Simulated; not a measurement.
A set of 12 reactions (atomization), with CCSD(T)/CBS values in kJ/mol:

```
                                                        reaction      ΔE
                                `S=c1sccs1` → 3 C• + 2 H• + 3 S•  3276.6
      `O[B]1[SiH2][Al]1[TeH]` → Al• + B• + 4 H• + O• + Si• + Te•  2725.9
            `O[Si]1([SeH])CN1` → C• + 5 H• + N• + O• + Se• + Si•  3578.6
            `C1[CH2][Zn][SiH2]1` → 2 C• + 6 H• + Si• + Zn (atom)  3164.2
`C[O][Sn]([Cl])([Cl])[SeH]` → C• + 2 Cl• + 4 H• + O• + Se• + Sn•  3235.1
                 `C#[C][Ga]([Cl])[Cl]` → 2 C• + 2 Cl• + Ga• + H•  2274.5
                         `FC1=CC(F)S1` → 3 C• + 2 F• + 2 H• + S•  3290.0
                 `N[SiH2]C(Cl)Cl` → C• + 2 Cl• + 5 H• + N• + Si•  3253.1
                      `C1=[CH][GeH2][CH]=C1` → 4 C• + Ge• + 6 H•  4462.9
                            `O[SiH2]PO` → 5 H• + 2 O• + P• + Si•  2966.7
   `NC1=[CH][GaH][O][SiH2]1` → 2 C• + Ga• + 6 H• + N• + O• + Si•  4507.9
             `F[SiH](F)O[SiH2]S` → 2 F• + 4 H• + O• + S• + 2 Si•  3833.2
```

Computed with an electronic-structure code on PBE0-D4/def2-TZVP structures; ΔE is electronic, products minus reactants. CBS: MP2 limit from def2 TZ/QZ plus the TZ coupled-cluster correction, frozen cores. This one scheme is used for every species, atoms too. DFT in def2-TZVPP. B3LYP here is the variant with VWN-RPA as its local correlation; programs differ in this. No spin–orbit coupling; open shells (•) take unrestricted orbitals. Spin–orbit coupling would lower the free atoms: a little for Al, B, C, Cl, F, O, S, Si; clearly for Ga, Ge, Se; strongly for Sn, Te. Elements past krypton have def2 core potentials. Bonds to Ga, Ge, Se, Sn, Te, Zn are less sure, by a few kJ/mol each and by 10 to 20 or more in all where they break to atoms, as the def2 sets lack core-valence functions. Scalar relativity is left out up to krypton. One conformer a species, not always the lowest. Close contacts that the SMILES don't draw, and that count in the energies: H···Al 1.90 Å in `O[B]1[SiH2][Al]1[TeH]`.

(1) Give the mean, mean absolute and largest difference (level minus CCSD(T)/CBS, kJ/mol) for: r2SCAN-D4, PBE0-D4, r2SCAN, PBE0, B3LYP, HF/def2-TZVPP, MP2/def2-TZVPP, SCS-MP2/def2-TZVPP, CCSD(T)/def2-TZVPP, HF/def2-QZVPP, MP2/def2-QZVPP, SCS-MP2/def2-QZVPP, MP2/CBS(def2), CCSD/CBS(def2). (Best estimate.)

The largest T1 diagnostic in the set is 0.018, for Al• (customary mark 0.045).

CCSD(T)/CBS is a level of theory with its own doubt, and the functionals carry their triple-zeta basis error, so these figures describe this set and don't rank the functionals.

Results:

(1) Computed: 
| level | mean | mean absolute | largest |
| --- | --- | --- | --- |
| r2SCAN-D4 | 14.2 | 24.6 | 74.8 |
| PBE0-D4 | 2.7 | 36.3 | 93.7 |
| r2SCAN | 8.2 | 23.8 | 67.3 |
| PBE0 | -18.8 | 42.0 | -111.5 |
| B3LYP | -65.5 | 65.5 | -121.0 |
| HF/def2-TZVPP | -1019.0 | 1019.0 | -1342.7 |
| MP2/def2-TZVPP | -20.6 | 40.9 | -70.0 |
| SCS-MP2/def2-TZVPP | -58.8 | 58.8 | -101.1 |
| CCSD(T)/def2-TZVPP | -105.0 | 105.0 | -127.5 |
| HF/def2-QZVPP | -1013.0 | 1013.0 | -1334.3 |
| MP2/def2-QZVPP | 41.8 | 42.7 | 101.0 |
| SCS-MP2/def2-QZVPP | 10.4 | 17.8 | 30.6 |
| MP2/CBS(def2) | 84.4 | 84.4 | 150.0 |
| CCSD/CBS(def2) | -69.1 | 69.1 | -110.9 |

Wall times of runs on species here (6 to 12 atoms): PBE0-D4/def2-TZVPP single point (12 runs), 1.5 to 4.9 s each on 2 to 4 threads, plus one NVIDIA H100 GPU for 2 of the runs; r2SCAN-D4/def2-TZVPP single point (12 runs), 2 to 7 s each on 2 to 4 threads, plus one NVIDIA H100 GPU for 2 of the runs; MP2/def2-QZVPP single point (11 runs), 5.5 to 35 s each on 2 to 4 threads, plus one NVIDIA H100 GPU for 2 of the runs; PBE0-D4/def2-TZVP relaxation (12 runs), 16 to 91 s each on 2 to 4 threads, plus one NVIDIA H100 GPU for 2 of the runs; PBE0-D4/def2-TZVP vibrational analysis (7 runs), 64 s to 3.5 min each on 2 to 4 threads, plus one NVIDIA H100 GPU for one of the runs; CCSD(T)/def2-TZVPP single point (11 runs), 5.5 s to 6.5 min each on 2 to 4 threads, plus one NVIDIA H100 GPU for 2 of the runs. They ran on various AMD EPYC, Arm Neoverse and Intel Xeon processors (where recorded). Some hosts and some GPUs were shared, so the times are rough. The program was a development build.
